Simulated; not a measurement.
Reactions of `C[CH2][Ga]([CH3])[Cl]`.

Isolated molecules relaxed with PBE0-D4/def2-TZVP; ΔE leaves out vibrations. CCSD(T)/CBS is the MP2 limit (def2-TZVPP, def2-QZVPP) plus CCSD(T) − MP2 in def2-TZVPP, frozen cores. This one scheme is used for every species, atoms too. For atomizations the MP2-based limit and the directly extrapolated one differ by several kJ/mol either way, and by 10 to 25 for some Ge, Se and Sn compounds, so smaller differences from it don't rank the levels. Functionals use def2-TZVPP. Open shells (•) are unrestricted, without spin–orbit coupling. Spin–orbit coupling would lower the free atoms: a little for C, Cl; clearly for Ga. Bonds to Ga are less sure, by a few kJ/mol each and by 10 to 20 or more in all where they break to atoms, as the def2 sets lack core-valence functions. Scalar relativity is left out up to krypton. One conformer a species, not always the lowest.

| reaction | LDA (SPW92) (eV) | ωB97X-V (eV) | B2PLYP (eV) |
| --- | --- | --- | --- |
| `C[CH2][Ga]([CH3])[Cl]` → 3 C• + Cl• + Ga• + 8 H• | 54.86 | 48.80 | 48.15 |
| `C[CH2][Ga]([CH3])[Cl]` → `[CH3]`• + `C[CH2][Ga][Cl]`• | 3.86 | 3.47 | 3.23 |
| `C[CH2][Ga]([CH3])[Cl]` + `C#N` → `[CH3][Ga]([Cl])[C]#N` + `CC` | -0.52 | -0.64 | -0.67 |
| `C[CH2][Ga]([CH3])[Cl]` + NH₃ → `[CH3][Ga]([NH2])[Cl]` + `CC` | -0.63 | -0.67 | -0.69 |
| `C[CH2][Ga]([CH3])[Cl]` + HCl → `[CH3][Ga]([Cl])[Cl]` + `CC` | -1.34 | -1.47 | -1.50 |
| `C[CH2][Ga]([CH3])[Cl]` + CH₃OH → `C[O][Ga]([CH3])[Cl]` + `CC` | -0.71 | -0.78 | -0.82 |
| `C[CH2][Ga]([CH3])[Cl]` + HCl → `C[CH2][Ga]([Cl])[Cl]` + CH₄ | -1.32 | -1.43 | -1.45 |
| `C[CH2][Ga]([CH3])[Cl]` + `NBF` → `CNBF` + `C[CH2][GaH][Cl]` | 0.68 | 0.71 | 0.75 |

Q: Give the CCSD(T)/CBS values in the same order. (Best estimate.)

A: the program gave: 48.82, 3.52, -0.57, -0.63, -1.38, -0.72, -1.37, 0.81 eV.

Largest T1 diagnostic: 0.014, for `C#N`.

Wall times of runs on species here (2 to 13 atoms): PBE0-D4/def2-TZVPP single point (17 runs), 0.2 to 15 s each on 2 to 4 threads, plus one NVIDIA H100 GPU for one of the runs; PBE0-D4/def2-TZVP vibrational analysis (17 runs), 1.5 s to 3.9 min each on 2 to 4 threads, plus one NVIDIA H100 GPU for one of the runs. They ran on various AMD EPYC and Arm Neoverse processors (where recorded). Some hosts and some GPUs were shared, and the program was a development build.
